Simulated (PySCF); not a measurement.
**Radial density of Rn⁺ (radon, charge +1)**

r2SCAN, [Xe] 4f14 5d10 6s1 6p6, 2S determinant (an excited configuration). Calculation: PySCF 2.14, in aug-cc-pwCVTZ-DK3 with one added diffuse shell each of s, d, f type (12s10p9d6f1g, 138 functions); scalar relativity by spin-free X2C-1e.

```
r (bohr)  4πr²ρ (e/bohr)  4πr²(ρα − ρβ)
  0.0135           115.4         0.0039
  0.0227           110.6         0.0070
  0.0382           158.0         0.0277
  0.0642           143.4        -0.0044
   0.108           146.5         0.0419
   0.182           115.2        -0.0016
   0.306           107.0         0.0781
   0.514           52.04         0.1365
   0.865           27.74        -0.0448
    1.45           8.571         0.8055
    2.45           3.386         0.3123
    4.12          0.3072        -0.0181
    6.92        0.001724        -0.0003
```

Densities and radii are taken from the X2C orbitals without a picture-change correction, which distorts them close to the nucleus.

Spin-orbit coupling, which splits the p, d and f shells strongly at this Z, is absent.

Question: Where is the radial spin density 4πr²(ρα − ρβ) most negative, and why is it negative at all?

Answer: Around r = 0.865 bohr, down to -0.0448 e/bohr: exchange with the open shell polarises the paired shells in an unrestricted calculation.
